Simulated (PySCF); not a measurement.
Work out the structure from these simulated measurements.

Elements present: C, F, H, N and O. Monoisotopic mass: 139.0433 u.

| Property | Result |
| --- | --- |
| UV, first state | lowest singlet excitation: 3.90 eV (318 nm, f = 0.062) [TDDFT PBE0/def2-SVPD] |
| Rotational structure | rotational constants A, B, C: 2.802, 0.977, 0.725 GHz [GFN2-xTB] |
| 1H NMR | chemical shifts (computed TMS as zero) by class: 8.33 (1 H), 8.04 (1 H), 7.79 (1 H), 6.84 (1 H), 6.10 (1 H), 5.92 (1 H) ppm [GIAO PBE0/pcSseg-1] |
| Polarisability | 101.2 au [PBE0/def2-SVPD] |
| Dipole | 3.46 D [PBE0/def2-SVPD] |
| 13C NMR | chemical shifts (computed TMS as zero) by class: 171.0 (1 C), 149.5 (1 C), 134.5 (1 C), 134.3 (1 C), 126.9 (1 C), 121.7 (1 C), 113.9 (1 C) ppm [GIAO PBE0/pcSseg-1] |
| Triplet | lowest triplet excitation (Tamm–Dancoff): 2.52 eV [TDA PBE0/def2-SVPD] |
| NMR, other nuclei | isotropic shieldings of nuclei other than C and H, by class: -63 (1 N), -130 (1 O), 298 (1 F) ppm [GIAO PBE0/pcSseg-1] |
| UV, strongest line | among the 6 lowest singlet transitions: S5 at 5.28 eV (235 nm, f = 0.329) [TDDFT PBE0/def2-SVPD] |

Electronic properties: PySCF, gas phase, density fitting. Levels stand in brackets. The structure is a single GFN2-xTB conformer in the gas phase; no vibrational or solvent corrections. NMR values are class means; diastereotopic atoms form classes of their own.

Question: Which formula fits the mass and the elements?

Answer: C7H6FNO (calculated 139.0433). No other formula that holds each of these elements comes within 0.0003 u with a fitting electron parity and a possible valence count.

Question: What is the compound? Reason from the data.

Answer: Numbering: `[CH2:1]=[CH:2][c:3]1[cH:4][cH:5][c:6]([F:7])[cH:8][n+:9]1[O-:10]`. Its formula, C7H6FNO, gives 5 degrees of unsaturation: 1 ring and 4 π bonds in the structure found (Kekulé form). 7 carbons fall into 7 classes; from least to most shielded: aromatic C–F carbon [C6] (171.0 ppm), substituted aromatic carbon [C3] (149.5 ppm), alkene CH carbon [C2] (134.5 ppm), aromatic CH next to a ring nitrogen [C8] (134.3 ppm), aromatic CH carbon [C4] (126.9 ppm), terminal =CH2 carbon [C1] (121.7 ppm), aromatic CH carbon [C5] (113.9 ppm). Hydrogen classes from least to most shielded: 1 H on an aromatic CH next to a ring nitrogen, C8 (8.33 ppm), 1 H on an alkene CH carbon, C2 (8.04 ppm), 1 H on an aromatic CH carbon, C4 (7.79 ppm), 1 H on an aromatic CH carbon, C5 (6.84 ppm), 1 H on a terminal =CH2 carbon, C1 (6.10 ppm), 1 H on a terminal =CH2 carbon, C1 (5.92 ppm). The other shieldings belong to: -63 ppm, N-oxide nitrogen [N9]; -130 ppm, N-oxide oxygen [O10]; 298 ppm, aryl fluorine [F7]. The optimised geometry has point group Cs and is an asymmetric top. Structure: `C=CC1=[N+]([O-])C=C(F)C=C1`. The assignments are read from this structure; whether some other isomer fits the data as well wasn't checked.

The values belong to the conformer `[CH2:1]=[CH:2][c:3]1[cH:4][cH:5][c:6]([F:7])[cH:8][n+:9]1[O-:10]`: C1–C2–C3–C4 0°.

Wall-clock times with 16 atoms in the input: PBE0/pcSseg-1 NMR shielding, 2.1 min; TDDFT PBE0/def2-SVPD, 2.6 min. They ran on one thread (processor not recorded). This isn't a like-for-like benchmark.
